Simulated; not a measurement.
Am LXIV, configuration [Ar] 3d10 4s2 4p2. Calculated with a radial shooting solver on a logarithmic mesh with Libxc functionals: scalar-relativistic Kohn-Sham, SCAN, spin-polarised, spherical densities, finite nucleus; open shells are filled with parallel spins first (spin-orbit coupling, left out, can overturn this in heavy ions); meta-GGA in the generalised Kohn-Sham scheme; Fermi nuclear charge, rms radius 5.9048 fm.

Radial electron density D(r) = 4 pi r^2 rho(r):

```
   r/bohr * D(r) (the largest magnitude, 183, reaches the edge; | marks zero)
0.0008493 |     *
  0.00108 |        *
 0.001362 |          *
 0.001731 |              *
 0.002183 |                  *
 0.002775 |                       *
   0.0035 |                             *
 0.004449 |                                  *
  0.00561 |                                      *
 0.007132 |                                        *
 0.008995 |                                        *
  0.01143 |                                      *
  0.01442 |                                    *
  0.01833 |                                   *
  0.02312 |                                        *
  0.02939 |                                                *
  0.03706 |                                                      *
  0.04712 |                                                    *
  0.05942 |                                            *
  0.07554 |                                        *
  0.09603 |                                             *
   0.1211 |                                               *
    0.154 |                                   *
   0.1942 |                  *
   0.2468 |         *
   0.3113 |     *
   0.3957 | *
    0.499 *
   0.6344 *
      0.8 *
```

D(r) has 3 maxima, at r = 0.00798, 0.0398, 0.114 bohr, and minima at 0.0167, 0.0743 bohr, inside which lie 1.85, 10.86 electrons.

Cost: the run behind this needed 0.3 s of wall time on one thread (processor not recorded).
